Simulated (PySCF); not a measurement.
C₂H₉AlOSi, triplet, geometry from GFN2-xTB (such geometries of metal compounds can be far from the true shape) (a higher spin typed on purpose: for a closed-shell molecule this is an excited state).

Here is a job for PySCF.
```python
from pyscf import gto, scf, mcscf, mrpt
import numpy

mol = gto.M(
    atom='''
Al    0.20629825    1.00390381    0.65000201
C     1.96807123    1.67277781   -0.58763562
H     2.72890330    0.90114157   -0.53796361
H     2.31850799    2.60294744   -0.14890337
H     1.62908869    1.81995006   -1.60751723
C    -1.49828374    0.63208567    2.08420491
H    -1.31885910   -0.31461553    2.58235781
H    -2.41945872    0.60388015    1.51215124
H    -1.49403524    1.45867493    2.78916901
O    -0.08195616   -0.40462601   -0.26296784
Si   -0.35616450   -1.74204499   -1.13002240
H    -1.51553310   -2.41646551   -0.53966551
H     0.84211329   -2.57957762   -1.04653355
H    -0.62937682   -1.33022792   -2.50848043
''',
    basis='sto-3g',
    spin=2,
    verbose=4,
)

mf = scf.ROHF(mol)
mf.kernel()
mc = mcscf.CASSCF(mf, 5, 4)
mc.fix_spin_(ss=2.0)
mc.kernel()
occ = numpy.linalg.eigvalsh(mc.fcisolver.make_rdm1(mc.ci, mc.ncas, mc.nelecas))[::-1]
ss = mc.fcisolver.spin_square(mc.ci, mc.ncas, mc.nelecas)[0]
print('natural occupations', occ.round(4), ' <S^2>', round(ss, 4))
e2 = mrpt.NEVPT(mc).kernel()
print('E(NEVPT2) = %.10f' % (mc.e_tot + e2))
```

Q: What does this run give for the number of basis functions, SCF-reference Mulliken (on the basis functions themselves) charges in atom order, NEVPT2 correction, natural occupations of the active orbitals, nuclear repulsion energy?

A: 
number of basis functions: 42
SCF-reference Mulliken (on the basis functions themselves) charges in atom order: Al1 0.64, C2 -0.25, H3 0.04, H4 0.04, H5 0.04, C6 -0.24, H7 0.05, H8 0.05, H9 0.05, O10 -0.69, Si11 0.83, H12 -0.19, H13 -0.19, H14 -0.19
NEVPT2 correction: -0.1982 Eh
natural occupations of the active orbitals: 1.94, 1.02, 0.97, 0.04, 0.02
nuclear repulsion energy: 266.2095 Eh

These values belong to the state on which the SCF converged, which isn't shown to be the lowest.
